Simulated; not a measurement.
Results of a calculation; reference values are marked as such.
Numerical settings for neutral californium, [Rn] 5f10 7s2. Level of theory: scalar-relativistic Kohn-Sham, PBE, spin-polarised, spherical densities, finite nucleus; open shells are filled with parallel spins first (spin-orbit coupling, left out, can overturn this in heavy ions); Fermi nuclear charge, rms radius 5.84 fm (estimated from 0.836 A^(1/3) + 0.57 fm) (a radial shooting solver on a logarithmic mesh with Libxc functionals). The defaults (mesh step 0.008 in ln r, mesh end at 40 bohr or more with all orbitals vanishing there, Anderson mixing 0.5 over 9 steps, residual threshold near 1e-9 with the energy settled to 1e-9 hartree or 1e-11 of itself, here a cap of 100 iterations) give E = -32913.034 hartree and 5f at -2.839 eV in 16 iterations. Run on one thread of a shared host, so times are rough (Arm Neoverse V1): 0.39 s of CPU time, 0.39 s wall, 16 iterations on 2440 mesh points. Changes against that run (0 stands for a change within the tolerance of the run):

setting,iterations,converged,E (mhartree),e(5f) (meV),CPU (s)
mesh step in ln r 0.012,16,yes,0,0,0.27
mesh step in ln r 0.12,2,no,diverged,-,0.01
mesh step in ln r 0.003,17,yes,0,0,1
mesh end (bohr) 5,15,level above zero,+266,+3.67e+03,0.31
mesh end (bohr) 3,14,level above zero,+3.68e+03,+2.01e+04,0.28
residual threshold 1e-16,100,no,0,0,0.98
residual threshold 1e-13,29,yes,0,0,0.5
mixing 2.5,22,yes,0,0,0.54
"linear mixing, mixing 0.05",100,no,-13.3,-18.2,2.3
"linear mixing, mixing 0.8",100,no,+5.28e+04,+537,4.6
mixing history 2,28,yes,0,0,0.6
iteration cap 5,5,no,+13.2,-641,0.16

Settled on a wrong energy, with an occupied level pushed above zero by the early mesh end: mesh end (bohr) 5 (+0.266 hartree); mesh end (bohr) 3 (+3.68 hartree). Apart from these: no run marked as converged misses the energy by more than 1 mhartree. A mesh that ends early acts as a hard wall.
